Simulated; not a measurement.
(MeBe-mu-Cl)2 (C2H6Be2Cl2), relaxed as a singlet with RKS PBE-D4/def2-SVP, starting from the GFN2-xTB geometry. Force threshold 0.02 eV/Å.

Another isomer (singlet) lies 0.06 eV lower at PBE0-D4/def2-TZVP; other spin states weren't run for this one.

Start:

```xyz
12

Be    0.6982    0.6854    0.9119
Be   -0.1203   -1.1060   -0.7451
C     0.8523    2.1324    1.8778
C    -1.0439   -1.9978   -1.9291
Cl    1.1979    0.3256   -0.9455
Cl   -0.3044   -0.9700    1.1985
H     0.1491    2.9026    1.5567
H     0.6522    2.0134    2.9396
H     1.8191    2.6284    1.8286
H    -0.5501   -2.1644   -2.8832
H    -1.3887   -2.9801   -1.6156
H    -1.9614   -1.4697   -2.1947
```

**Question.** Estimate the energy that the relaxation releases and the steps that it takes.

**Answer.** 36.2 kJ/mol, in 10 steps; 11 s on 4 threads of Arm Neoverse V1 on a shared host. No frequencies were taken in this run, so the end may be a saddle point.

**Question.** Does the start keep its bonding?

**Answer.** By distances, no bond broke or formed. The bond that changes most is Be1–Cl5, from 1.96 to 2.06 Å (atoms count from 1).

**Question.** Predict the relaxed structure.

**Answer.** 
Cartesian coordinates in Å:
```
Be 0.472 0.899 0.886
Be -0.381 -0.973 -0.851
C 0.961 2.114 1.945
C -0.975 -2.105 -1.948
Cl 0.876 0.630 -1.112
Cl -0.755 -0.726 1.156
H 0.328 3.024 1.822
H 0.885 1.824 3.015
H 2.007 2.445 1.764
H -0.290 -2.284 -2.805
H -1.189 -3.091 -1.482
H -1.938 -1.758 -2.389
```
Bond lengths (bridged metal pairs left out): 4 × Be–Cl 2.05 to 2.06 Å; 2 × Be–C 1.68 Å; 6 × C–H 1.11 Å.
